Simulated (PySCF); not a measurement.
C₅H₈FO (doublet state).
Numbering: `[F:1][C@H:2]1[CH2:3][CH:4][O:5][CH2:6][CH2:7]1` (hydrogens: H8 on C2; H9, H10 on C3; H11 on C4; H12, H13 on C6; H14, H15 on C7)

Structure used (GFN2-xTB), in Å, numbered top down from 1:
```
atom  x, y, z in Å
F1     1.016   -2.154    0.486
C2     0.414   -0.912    0.567
C3     1.397    0.166    0.122
C4     0.699    1.473   -0.039
O5    -0.567    1.551   -0.553
C6    -1.451    0.510   -0.204
C7    -0.818   -0.874   -0.328
H8     0.132   -0.784    1.620
H9     2.212    0.269    0.842
H10    1.847   -0.168   -0.828
H11    1.268    2.357   -0.265
H12   -2.306    0.611   -0.878
H13   -1.799    0.663    0.829
H14   -1.533   -1.641   -0.031
H15   -0.517   -1.058   -1.361
```

The hyperfine couplings belong to this conformer and change with its torsions.

Computed with UKS B3LYP, pcH-1 on C F H O, non-relativistic, mean-field spin-orbit, GIAO (PySCF 2.14.0). Geometry: GFN2-xTB, one conformer, isolated molecule. A GFN2-xTB geometry isn't a minimum of the functional, and hyperfine couplings can be far from their values at a DFT geometry. No stability test was run, so a lower SCF solution isn't excluded.

(1) What is the g tensor, term by term?

(2) What effective moment and Curie constant follow for a powder?

(3) At 9.615 GHz, how far is the centre of the isotropic spectrum from where a free electron (g = 2.002319) resonates?

(4) What are the electron Larmor frequencies g μB B/h along the three axes at 330 mT?

(5) In a frozen sample, at which fields do the three g values resonate at 9.5, 34, 94 and 263 GHz (hyperfine left aside), and which band first spreads them over more than twice a line width of 0.5 mT?

Answers

(1) 
| Δg (ppm) | 1 | 2 | 3 |
| --- | --- | --- | --- |
| relativistic mass correction | -186 | -186 | -186 |
| gauge correction | 0 | 36 | 27 |
| orbital Zeeman/spin–orbit | -14 | 1075 | 2065 |
| total | -201 | 925 | 1906 |

So g = 2.00212, 2.00324, 2.00423 and g_iso = 2.00320; the tensor is rhombic: the two nearest values differ by 47 % of g3 − g1. Axes: g3 points within 7° of the C4–H11 bond.

(2) With the mean of g² = 4.0128 and S(S+1) = 0.75: μ_eff = √(⟨g²⟩S(S+1)) = 1.735 μB and χT = 0.12505·⟨g²⟩·S(S+1) = 0.376 cm³ K/mol (cgs; spin-Hamiltonian part alone).

(3) B = hν/(g μB) with μB/h = 13.99624 MHz/mT gives 343.09 mT for the free electron and 342.94 mT at g_iso, 0.15 mT lower.

(4) 9.2473, 9.2525, 9.2570 GHz for g1, g2 and g3, a range of 9.7 MHz.

(5) 
| band | GHz | B(g3) mT | B(g2) mT | B(g1) mT | spread mT |
| --- | --- | --- | --- | --- | --- |
| X | 9.5 | 338.66 | 338.83 | 339.02 | 0.36 |
| Q | 34.0 | 1212.05 | 1212.64 | 1213.33 | 1.28 |
| W | 94.0 | 3350.96 | 3352.61 | 3354.49 | 3.53 |
| J | 263.0 | 9375.57 | 9380.16 | 9385.44 | 9.86 |

The spread grows in proportion to the frequency. Q band is the first where it exceeds 1.0 mT.

The Mulliken spin populations are largest on C4 (+0.88), O5 (+0.11), H10 (+0.07) and C3 (-0.06). No atom but C4 exceeds +0.15. The angles at C4 add up to 352.6°, so it is slightly pyramidal.

The HOMO–LUMO gaps are 5.95 eV among the α and 7.17 eV among the β orbitals.

The PySCF run behind this (15 atoms in its input) took 60 s of wall time on one thread of Arm Neoverse V1, with a peak memory of 1 GiB. The host was shared with other jobs, which can slow a run.
